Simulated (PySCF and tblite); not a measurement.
The numbers below are computed, except where a source is named.
System: C5H9FSi, numbered as in [F:1][C@@H:2]1[SiH2:3][C@H:4]1[CH:5]1[CH2:6][CH2:7]1.

Motion: rotation about the C4–C5 bond (torsion C2–C4–C5–C6 from 101° to 231°, rising). GFN2-xTB gives an electronic barrier of 0.9 kcal/mol and a reaction energy of -0.2 kcal/mol.

The barrier is low, and the GFN2-xTB saddle may lie off the DFT one, so take it as rough.

Task: What does PBE0/pcSseg-1 + D3(BJ) give on GFN2-xTB geometries?

Result: A barrier of 1.7 kcal/mol, 0.8 above the tight-binding barrier (from unrounded values), a reaction energy of -0.7 kcal/mol and, with GFN2-xTB thermal terms, ΔG‡(298 K) = 2.2 kcal/mol and k = 1.4×10¹¹ s⁻¹ (1 equivalent path).

Programs: tblite and PySCF.

Timing: the run behind this (16 atoms in its input) needed 64 s of wall time on one thread of Arm Neoverse V2, with a peak memory of 0.94 GiB. The host was shared with other jobs.
